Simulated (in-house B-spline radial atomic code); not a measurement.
Db²⁺: [Kr] (4d3/2)3 (4d5/2)6 4f14 5s2 5p6 5d10 5f14 6s2 6p6 6d2 7s2 (with a hole in an inner shell)

Method: Dirac-Kohn-Sham B3LYP, spherical fractional occupations, Fermi nucleus of rms radius 5.95995 fm. Calculated with a radial B-spline atomic code at the basis-set limit.

Screening seen three ways: the hydrogenic charge with the same mean radius, Z_r = [3n² - l(l+1)]/(2<r>), the one with the same energy, Z_e = n√(-2ε), and Slater's rules. Values are occupation-weighted means over j. An effective charge above Z reflects the relativistic contraction of the inner shells.

```json
{"shell": "1s", "electrons": "2", "ε (eV)": "-161340", "<r> (bohr)": "0.01106", "Z_r": "135.59", "Z_e": "108.89", "Slater": "104.70"}
{"shell": "2s", "electrons": "2", "ε (eV)": "-31887", "<r> (bohr)": "0.04547", "Z_r": "131.96", "Z_e": "96.82", "Slater": "100.85"}
{"shell": "2p", "electrons": "6", "ε (eV)": "-25903", "<r> (bohr)": "0.04404", "Z_r": "113.54", "Z_e": "87.27", "Slater": "100.85"}
{"shell": "3s", "electrons": "2", "ε (eV)": "-8440.8", "<r> (bohr)": "0.1194", "Z_r": "113.03", "Z_e": "74.72", "Slater": "93.75"}
{"shell": "3p", "electrons": "6", "ε (eV)": "-6792.4", "<r> (bohr)": "0.1255", "Z_r": "99.57", "Z_e": "67.03", "Slater": "93.75"}
{"shell": "3d", "electrons": "10", "ε (eV)": "-5298.8", "<r> (bohr)": "0.1172", "Z_r": "89.56", "Z_e": "59.20", "Slater": "83.85"}
{"shell": "4s", "electrons": "2", "ε (eV)": "-2359.9", "<r> (bohr)": "0.2565", "Z_r": "93.58", "Z_e": "52.68", "Slater": "77.25"}
{"shell": "4p", "electrons": "6", "ε (eV)": "-1811.9", "<r> (bohr)": "0.2793", "Z_r": "82.36", "Z_e": "46.16", "Slater": "77.25"}
{"shell": "4d", "electrons": "9", "ε (eV)": "-1254.3", "<r> (bohr)": "0.2923", "Z_r": "71.86", "Z_e": "38.41", "Slater": "66.20"}
{"shell": "4f", "electrons": "14", "ε (eV)": "-777.7", "<r> (bohr)": "0.2791", "Z_r": "64.49", "Z_e": "30.24", "Slater": "55.45"}
{"shell": "5s", "electrons": "2", "ε (eV)": "-592.56", "<r> (bohr)": "0.5134", "Z_r": "73.04", "Z_e": "33.00", "Slater": "48.20"}
{"shell": "5p", "electrons": "6", "ε (eV)": "-409.05", "<r> (bohr)": "0.5795", "Z_r": "62.98", "Z_e": "27.42", "Slater": "48.20"}
{"shell": "5d", "electrons": "10", "ε (eV)": "-216.7", "<r> (bohr)": "0.6679", "Z_r": "51.65", "Z_e": "19.95", "Slater": "34.85"}
{"shell": "6s", "electrons": "2", "ε (eV)": "-111.32", "<r> (bohr)": "1.097", "Z_r": "49.24", "Z_e": "17.16", "Slater": "16.35"}
{"shell": "6p", "electrons": "6", "ε (eV)": "-64.572", "<r> (bohr)": "1.354", "Z_r": "39.13", "Z_e": "13.07", "Slater": "16.35"}
{"shell": "5f", "electrons": "14", "ε (eV)": "-53.028", "<r> (bohr)": "0.8613", "Z_r": "36.57", "Z_e": "9.87", "Slater": "23.45"}
{"shell": "7s", "electrons": "2", "ε (eV)": "-23.098", "<r> (bohr)": "2.671", "Z_r": "27.52", "Z_e": "9.12", "Slater": "5.15"}
{"shell": "6d", "electrons": "2", "ε (eV)": "-20.889", "<r> (bohr)": "2.052", "Z_r": "24.85", "Z_e": "7.43", "Slater": "5.65"}
```

The least bound orbital is 6d5/2 at -20.23 eV, while the most diffuse is 7s1/2 (<r> = 2.671 bohr against 2.098 bohr): energy order and size order differ. The part-filled 4d shell lies below the filled 7s shell in orbital energy.

For the 1s electron the small component carries 17.5 % of the norm, the zero-frequency Breit interaction raises the level by 823.4 eV, self-energy by 616.8 eV, and vacuum polarisation lowers it by 191.2 eV.

Caution: exact exchange at fractional occupations of open shells leaves self-interaction of up to several eV.

Cost: the calculation behind this took 1.9 s of wall time on one thread (processor not recorded).
